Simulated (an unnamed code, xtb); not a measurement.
One start relaxed at several levels (xtb for GFN2-xTB, else the unnamed code in def2-TZVP; the unnamed code runs restricted): Ga2(mu-F)2H4 (intended: bonds 4 F–Ga, 4 Ga–H), every atom displaced at random, sigma 0.10 A.

```xyz
8

Ga    -0.1091     1.1047    -1.1017
Ga    -0.0921    -1.1792     1.1096
F     -1.0556     0.0873     0.2404
H      0.4837     2.5229    -0.6132
H     -0.5756     0.6779    -2.3613
F      1.0912    -0.1688    -0.3826
H      0.5894    -0.4681     2.4983
H     -0.3320    -2.5768     0.6106
```
Charge 0, spin multiplicity 1.

Bonds are judged by distance (1.2 times the sum of covalent radii, 1.32 for bridging hydrogen, 1.5 where pieces are held stiffly; atoms across a flat four-ring of two O, N, S or halogen bridges, and doubly bridged s-block atoms, are not joined).

```tsv
level	first stationary point	lowering from it (kcal/mol)	final structure	point group	F–Ga bonds (Å)	Ga–H bonds (Å)	lowest mode (cm⁻¹)	rough cost (core-s, shared machine)
GFN2-xTB	minimum	0.0	same bonds	D2h	1.996 to 1.997	1.530	72	-
PBE	minimum	0.0	same bonds	D2h	1.972	1.561	76	200
PBE0	minimum	0.0	same bonds	D2h	1.944	1.552	84	400
```
